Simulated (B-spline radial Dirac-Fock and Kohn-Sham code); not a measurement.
3d5/2 emission of At⁵⁺

System: At⁵⁺ in the configuration [Xe] 4f14 5d10 6s2, inside a Watson sphere of charge -5 and radius 3 Å (a model of the Madelung potential; inside it an electron's potential energy is raised by 24.0 eV).

The computed values come from a radial atomic solver: a relativistic independent-particle model: LDA orbitals of the hole state, radiative multipoles to third order, Auger rates from the Coulomb interaction with a continuum orbital, Dirac-Fock energies.

```tsv
line	multipole	energy (eV)	width (meV)	share (%)
Mζ1	E1	2024.3	2.90	2.95
Mα2	E1	2576.9	4.60	4.69
Mα1	E1	2583.1	90.1	91.7
M5-O3	E1	2666.4	0.593	0.605
```

The listed lines hold 100.0 % of the radiative rate. The radiative width is 0.0982 eV in the length form and 0.0985 eV in the velocity form; the two differ because the transition energies are not eigenvalue differences of the potential that gave the orbitals.
